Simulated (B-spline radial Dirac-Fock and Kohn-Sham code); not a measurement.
# Scattering functions of La²⁴⁺

System: the La²⁴⁺ ion in the configuration [Ar] 3d10 4s2 4p3.

These are calculated numbers from a B-spline atomic structure program; the model is Dirac-Fock densities. f₀ is the Fourier transform of the spherical electron density, S the Waller-Hartree incoherent function, and s = sin θ/λ. The electron scattering factor follows from the Mott-Bethe formula f_e = 0.023934 Å⁻¹·(Z − f₀)/s².

```
s (Å⁻¹)      f₀       S  f_e (Å)
      0  33.000   0.000        –
    0.1  32.735   0.280   58.075
   0.12  32.620   0.400   40.521
   0.14  32.485   0.541   29.936
   0.16  32.331   0.700   23.064
    0.2  31.967   1.070   14.978
   0.23  31.648   1.389   11.470
   0.27  31.168   1.860    8.481
   0.33  30.341   2.643    5.859
   0.39  29.410   3.488    4.341
   0.46  28.228   4.508    3.254
   0.54  26.799   5.675    2.479
   0.64  24.977   7.081    1.871
   0.76  22.843   8.651    1.415
   0.91  20.383  10.433    1.058
   1.07  18.072  12.150    0.814
   1.27  15.599  14.082    0.614
   1.51  13.098  16.141    0.461
   1.79  10.684  18.245    0.346
   2.12   8.498  20.376    0.258
   2.52   6.744  22.512    0.189
   2.99   5.583  24.483    0.138
   3.54   4.805  26.224    0.100
```

f₀ starts at the number of electrons, 33, and has fallen to half at s ≈ 1.20 Å⁻¹. The sum of ⟨r²⟩ over the electrons is 3.623 bohr². For an ion f_e diverges as s goes to zero, because of the net charge.
